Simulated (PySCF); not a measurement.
Choosing a molecule for a target property.

Each SMILES stands for a single optimised conformer of the isolated species, non-relativistic unless stated; the electronic structure was computed with PySCF and density fitting.

Dipoles, sizes and rotational constants follow the conformer. The torsions of the flexible species, by atom-mapped SMILES:
- `[CH2:1]=[C:2]([F:3])[C:4](=[CH2:5])/[CH:6]=[CH:7]/[NH:8][CH:9]=[O:10]`: C1–C2–C4–C5 -145°, C2–C4–C6–C7 21°, C6–C7–N8–C9 179°, C7–N8–C9–O10 0°
- `[CH2:1]=[C:2]([S:3][CH3:4])[C:5]([CH3:6])([CH3:7])[CH2:8][C:9]#[N:10]`: C1–C2–S3–C4 -21°, C1–C2–C5–C6 -2°, C2–C5–C8–C9 -54°
- `[CH3:1][S:2][SiH2:3][S:4][CH2:5][c:6]1[cH:7][cH:8][cH:9][o:10]1`: C1–S2–Si3–S4 42°, S2–Si3–S4–C5 162°, Si3–S4–C5–C6 52°, S4–C5–C6–C7 90°
- `[CH3:1][CH2:2][O:3][Si@H:4]([SiH3:5])[PH2:6]`: C1–C2–O3–Si4 -147°, C2–O3–Si4–Si5 164°, H–P6–Si4–O3 79°, H–P6–Si4–O3 172°
- `[CH2:1]=[CH:2][N:3]([CH2:4][CH3:5])[NH:6][CH:7]([CH3:8])[CH3:9]`: C1–C2–N3–C4 156°, C2–N3–C4–C5 -72°, C2–N3–N6–C7 -87°, N3–N6–C7–C8 -71°

The conformers of `N#C[C@@H]1CCC[C@@]2(F)O[C@@H]12` and `CC(C)[C@H]1CCNN1C` aren't listed.

Question: Wanted: smallest rotational constant below 0.7 GHz (GFN2-xTB) and dipole moment above 2.8 D (PBE0/pcSseg-1), at GFN2-xTB geometries. Which candidate meets both?
A. `C#CC(C)(C)C`
B. `C1CCC=CC1`
C. `c1ccc(CS[SiH2]SC)o1`
D. `C=C(SC)C(C)(C)CC#N`
E. `C=C(F)C(=C)/C=C/NC=O`

Answer: E. Computed values:
```
             species  smallest rotational constant  dipole moment
 c1ccc(CS[SiH2]SC)o1                     0.409 GHz         2.66 D
C=C(F)C(=C)/C=C/NC=O                     0.543 GHz         4.31 D
  C=C(SC)C(C)(C)CC#N                     0.795 GHz         2.96 D
           C1CCC=CC1                     2.607 GHz         0.31 D
         C#CC(C)(C)C                     2.731 GHz         0.71 D
```

Question: Wanted: HOMO–LUMO gap below 6 eV (PBE0/pcSseg-1) and HOMO energy above -7 eV (PBE0/pcSseg-1), at GFN2-xTB geometries. Which candidate meets both?
A. `C#CC(C)(C)C`
B. `N#C[C@@H]1CCC[C@@]2(F)O[C@@H]12`
C. `N1(C)[C@H](CCN1)C(C)C`
D. `CCO[Si@H]([SiH3])P`
E. `C=CN(NC(C)C)CC`
F. `C1=CCCCC1`
G. `C=C(F)C(=C)/C=C/NC=O`

Answer: G. Computed values:
| species | HOMO–LUMO gap | HOMO energy |
| --- | --- | --- |
| C=C(F)C(=C)/C=C/NC=O | 5.05 eV | -6.41 eV |
| C=CN(NC(C)C)CC | 6.69 eV | -5.67 eV |
| CCO[Si@H]([SiH3])P | 6.92 eV | -7.24 eV |
| N1(C)[C@H](CCN1)C(C)C | 7.47 eV | -6.23 eV |
| C1=CCCCC1 | 7.65 eV | -6.93 eV |
| C#CC(C)(C)C | 9.08 eV | -7.68 eV |
| N#C[C@@H]1CCC[C@@]2(F)O[C@@H]12 | 9.26 eV | -8.70 eV |

Time and hardware: 9 timed runs behind this (PBE0/pcSseg-1 NMR shielding; inputs of 16 to 25 atoms) took 13 s to 2.3 min of wall time each (median 42 s), on one thread of Arm Neoverse N1 or Arm Neoverse V1 (where recorded). Some hosts were shared with other jobs, which can slow a run.
